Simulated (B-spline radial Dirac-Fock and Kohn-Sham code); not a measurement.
## How the binding energies of Cm⁸⁹⁺ add up

System: Cm⁸⁹⁺, [He] 2s2 2p3; nuclear rms radius 5.8153 fm (A = 247).

Input of the calculation (task.json; shells as n, l, electrons):

```json
{"items": [{
  "Z": 96,
  "q": 89,
  "cfg": [[1, 0, 2], [2, 0, 2], [2, 1, 3]],
  "A": 247,
  "rrms": 5.8153,
  "do": ["binding"]
}]}
```

Launch: `python xray_run.py task.json out`

The computed values come from a B-spline atomic structure program: Dirac-Fock energy differences between relaxed states, corrected for Breit and QED terms. Electron correlation is not included. Energies are counted from the vacuum level.

All terms are in eV, carry their sign (relaxation lowers the binding energy) and add up to the binding energy; ⟨r⟩ is the mean radius of the orbital in the initial state.

```tsv
subshell	−ε (Koopmans)	relaxation	Gaunt	retardation	QED	binding energy	⟨r⟩ (bohr)
K (1s)	140560.1	-18.57	-504.65	27.99	-301.77	139763.1	0.013
L1 (2s)	34755.9	-1.91	-62.60	4.67	-54.63	34641.4	0.052
L2,3 (2p)	30900.1	-2.12	-73.53	15.75	-8.21	30832.0	0.051
```

For the deepest level, K (1s), the Breit terms make up -0.341 % of the binding energy, QED -0.216 % and orbital relaxation -0.013 %.

Going to the tabulated ground configuration of the next ion removes an electron from L2,3 (2p), computed at 30832.0 eV. NIST lists 29100 ± 300 eV as the ionisation energy of this species (theoretical), -1731.98 eV from the computed value. Where a p, d or f shell is open in either ion the computed value averages over both j values and all terms, while the table refers to the lowest levels; that difference holds spin-orbit splitting (largest in heavy or highly charged ions), term energies where several electrons share open shells, and correlation, and it can reach 10 % or more.
